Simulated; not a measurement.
Values are calculated unless marked as measured or tabulated.
Sg III, 104 electrons, occupied as [Hg] 5f14 6p5.75 6d3 7s1 6f0.25 (fractional occupations, a model configuration).

Level of theory: scalar-relativistic Kohn-Sham, PBEsol, spin-unpolarised, spherical densities, finite nucleus; Fermi nuclear charge, rms radius 5.97 fm (estimated from 0.836 A^(1/3) + 0.57 fm) (a radial shooting solver on a logarithmic mesh with Libxc functionals).

Energy parts (eV):
part                       energy
total                 -1100533.40
kinetic                1393997.30
electron-nucleus      -2875227.03
Hartree                 397146.04
exchange-correlation    -16449.72

Orbitals (lengths in bohr, moments of r in powers of bohr; r(max) is where P^2 peaks):
orbital  occ.  eigenvalue (eV)       <r^4>    r(max)   <1/r>      <r^2>
1s          2        -165670.2   8.806e-08  0.006079   163.1  0.0001703
2s          2        -32855.48  0.00001113   0.03814   38.55   0.002494
2p          6        -25619.87  0.00001217   0.03433   29.09   0.002455
3s          2        -8676.100   0.0003930    0.1094   13.93    0.01610
3p          6        -6727.730   0.0005382    0.1161   11.35    0.01854
3d         10        -5400.203   0.0004272   0.09577   10.31    0.01569
4s          2        -2407.766    0.007448    0.2425   6.107    0.07231
4p          6        -1775.523     0.01139    0.2668   5.114    0.08877
4d         10        -1269.750     0.01388    0.2693   4.596    0.09573
4f         14        -778.5224     0.01323    0.2282   4.250    0.08821
5s          2        -599.3878      0.1137    0.4874   2.866     0.2860
5p          6        -392.5004      0.2006    0.5516   2.390     0.3767
5d         10        -213.7727      0.3658    0.6104   2.023     0.4964
5f         14         -50.2378       1.406    0.7033   1.524     0.8747
6s          2        -111.0847       2.389    0.9971   1.247      1.297
6p       5.75         -60.4494       6.283     1.214  0.9584      2.065
6d          3         -21.7582       35.75     1.664  0.6292      4.666
6f       0.25          -5.3082        2425     4.989  0.2052      38.87
7s          1         -22.9476       84.16     2.355  0.4822      7.640
7p          0         -13.9637       277.4     3.132  0.3559      13.78
7d          0          -7.1189        1830     5.103  0.2247      35.51

The highest occupied level is 6f at -5.308 eV. The configuration is held as typed, so some empty levels lie below it. The density falls to 0.001 e/bohr^3 at r = 4.12 bohr. Summed over all electrons, <r^2> = 69.05 bohr^2, which gives a Langevin (diamagnetic) susceptibility term of -54.7 x 10^-6 cm^3/mol. The electron density at the nucleus is 2.338e+07 e/bohr^3 (large components only).

Run time: the run behind this took 0.29 s on one thread (processor not recorded).
